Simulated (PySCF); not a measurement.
# Bond length, frequency and bond energy of PaBe by level of theory

State: sextet, about 1.8 electrons in the 5f shell (Mulliken), real f orbitals that mix terms. Set-up: PySCF, spin-free X2C with a Gaussian nucleus, basis sets Pa ANO-RCC-VDZP, Be ANO-RCC-VDZP. De refers to Pa (5f2 6d1 7s2) + Be in their high-spin ground configurations, without counterpoise correction. The functionals are run spin-unrestricted. A positive dipole means Pa(−)Be(+).

```csv
Level,Re (Å),ωe (cm⁻¹),De (eV),μ (D),"CPU s a point (SCF and correlation, without the integrals)"
PBE,2.597,434,1.01,-2.54,2.7
PW91,2.597,433,1.03,-2.50,2
r²SCAN,2.618,414,1.13,-2.71,3.2
PBE0,2.601,423,0.82,-2.46,7.4
B97-3,2.597,428,0.365,-2.38,3.8
```

Problem. What does a quarter of exact exchange do here, going from PBE to PBE0?

Solution. PBE0 less PBE: +0.4 pm in Re, -2.5 % in ωe, -0.19 eV in De. Exact exchange removes part of the self-interaction that spreads semilocal densities, and in most molecules shortens and stiffens the bond and lowers De; here Re and ωe go the other way.

Problem. What does the step from GGA to meta-GGA do here, going from PBE to r²SCAN?

Solution. r²SCAN less PBE: +2.1 pm in Re, -4.6 % in ωe, +0.12 eV in De. 

These are scalar-relativistic numbers at best; spin–orbit coupling would shift them, the dissociation energy most. Counting both spins, an empty level lies below a filled one in some of these solutions, because spin and occupation are held. The state is the lowest single determinant that the PBE0 search found; with open d or f shells the true ground state can be another one.

The whole job (state search and all levels along the bond) took about 16 min on 2 threads of Intel Xeon 6975P-C (shared host), peak memory 2.5 GiB.
